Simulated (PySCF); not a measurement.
H$_{10}$Si$_{4}$, triplet, at the geometry of the source list (a higher spin typed on purpose: for a closed-shell molecule this is an excited state) (in this run its highest filled SCF level lies above zero, so its values depend strongly on the basis, on diffuse functions most of all). Base run: M062X/STO-3G run with PySCF.

Input for PySCF:
```python
from pyscf import gto, scf, dft

mol = gto.M(
    atom='''
Si   -0.007900    2.108500   -0.742900
Si    0.052400    0.167200    0.539700
Si    1.918400   -1.145100    0.078200
Si   -1.934300   -1.039300    0.419500
H     1.201500    2.926100   -0.623400
H    -0.142900    1.776200   -2.163800
H    -1.131200    2.990100   -0.416800
H     0.189400    0.604500    1.951000
H     3.187600   -0.428500    0.223200
H     1.872400   -1.627700   -1.304800
H     2.021200   -2.334400    0.927000
H    -1.951000   -2.225300    1.278900
H    -3.117300   -0.255300    0.781800
H    -2.158300   -1.517000   -0.947700
''',
    basis='sto-3g',
    charge=0,
    spin=2,
    verbose=4,
)

mf = dft.UKS(mol)
mf.xc = 'm062x'
mf.kernel()
```

The base run was repeated with changes; each row names its change, and settings that it needs were set with it.

| change | ΔE vs base (eV) | <S^2> | SCF cycles | dipole (D) |
|---|---|---|---|---|
| base | 0.00 | 2.002 | 17 | 0.94 |
| charge = 0; multiplicity = 7 | 18.85 | 12.001 | 11 | 0.73 |
| charge = 0; multiplicity = 5 | 9.09 | 6.005 | 30 | 0.73 |
| charge = 1; multiplicity = 2 | -0.38 | 0.752 | 19 | - |
| charge = -1; multiplicity = 2; reference = restricted open-shell | -1.72 | 0.750 | 8 | - |
| charge = 0; multiplicity = 1 | -8.64 | 0.000 | 7 | 0.29 |
| charge = 0; multiplicity = 7; reference = restricted open-shell | 18.86 | 12.000 | 10 | 0.71 |
| charge = 2; multiplicity = 3 | 13.26 | 2.004 | 12 | - |
| charge = -1; multiplicity = 2 | -1.73 | 0.752 | 9 | - |
| charge = 1; multiplicity = 4 | 7.64 | 3.753 | 10 | - |
| reference = restricted open-shell | 0.01 | 2.000 | 15 | 0.95 |

Open shells are given as the SCF converged; they aren't shown to be the lowest states, and a large step between rows can be another state.

All states are at the same geometry, so the differences are vertical. Another spin state of an ion may lie lower. Anions depend strongly on diffuse functions, and one that lies above the neutral species isn't bound at this level. A row whose <S^2> is well above S(S+1) is a mixture of spin states.
